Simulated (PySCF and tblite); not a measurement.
The numbers below are computed, except where a source is named.
System: C₅H₁₃NSi, numbered as in [CH3:1][N:2]1[CH2:3][CH2:4][SiH2:5][CH2:6][CH2:7]1.

Two runs for the pyramidal inversion at N2 on the same GFN2-xTB geometries. The first, CAM-B3LYP/pcSseg-1 + D3(BJ), gave a barrier of 4.5 kcal/mol. The second was started with:

```json
{"job": {"kind": "nmr", "xc": "CAM-B3LYP", "basis": "pcSseg-1", "grid": 0, "pop": false}, "charge": 0, "multiplicity": 1}
```

```
final grid: 16176 points
cycle   1  E = -542.3218952584  dE =  8.656e-01  |g| = 3.721e-01  |ddm| = 3.833e+00
cycle   2  E = -542.3372880376  dE = -1.539e-02  |g| = 2.997e-01  |ddm| = 6.083e-01
cycle   3  E = -542.3582407760  dE = -2.095e-02  |g| = 5.189e-02  |ddm| = 3.009e-01
cycle   4  E = -542.3587959798  dE = -5.552e-04  |g| = 1.709e-02  |ddm| = 5.461e-02
cycle   5  E = -542.3588518006  dE = -5.582e-05  |g| = 6.217e-03  |ddm| = 2.125e-02
cycle   6  E = -542.3588598107  dE = -8.010e-06  |g| = 9.943e-04  |ddm| = 6.136e-03
cycle   7  E = -542.3588600557  dE = -2.450e-07  |g| = 2.835e-04  |ddm| = 1.514e-03
cycle   8  E = -542.3588600772  dE = -2.150e-08  |g| = 8.731e-05  |ddm| = 5.297e-04
cycle   9  E = -542.3588600795  dE = -2.334e-09  |g| = 2.009e-05  |ddm| = 1.839e-04
cycle  10  E = -542.3588600797  dE = -1.521e-10  |g| = 4.832e-06  |ddm| = 5.562e-05
converged SCF energy = -542.3588600797

GIAO shielding tensors (ppm)
```

Q: What is wrong with the second run, and what did it give?

A: Its fault: integration grid far too coarse. It ran through; the barrier from its energies is 3.9 kcal/mol, off by -0.6.
